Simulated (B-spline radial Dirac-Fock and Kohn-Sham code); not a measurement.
**Levels of muonic ²⁰²Hg**

Nucleus: ²⁰²Hg, uniformly charged sphere, rms radius 5.4648 fm (measured, Angeli and Marinova 2013).

The computed values come from a radial B-spline solver: the Dirac equation of a negative muon with reduced mass in the field of a spherical finite nucleus, with the Uehling potential to all orders; nuclear polarisation, deformation, hyperfine structure, self-energy, higher-order vacuum polarisation, relativistic recoil and electron screening are left out.

| level | binding (keV) | point nucleus, no QED (keV) | vacuum polarisation (keV) | ⟨r⟩ (fm) |
| --- | --- | --- | --- | --- |
| 1s1/2 | 10210 | 19860 | 64.683 | 8.3 |
| 2s1/2 | 3442 | 5088 | 18.341 | 24.8 |
| 2p1/2 | 4597 | 5088 | 30.834 | 15.7 |
| 2p3/2 | 4424 | 4599 | 28.438 | 16.4 |
| 3s1/2 | 1684 | 2205 | 7.090 | 51.0 |
| 3p1/2 | 2040 | 2205 | 10.211 | 39.1 |
| 3p3/2 | 1996 | 2059 | 9.715 | 40.0 |
| 3d3/2 | 2066 | 2059 | 9.849 | 32.0 |
| 3d5/2 | 2027 | 2019 | 9.252 | 33.0 |

Question: By how much does the finite nuclear size lower the 1s binding energy?

Answer: By 9716 keV, 48.92 % of the point-nucleus value (point value plus vacuum polarisation less the binding energy). The 1s orbit has ⟨r⟩ = 8.3 fm.
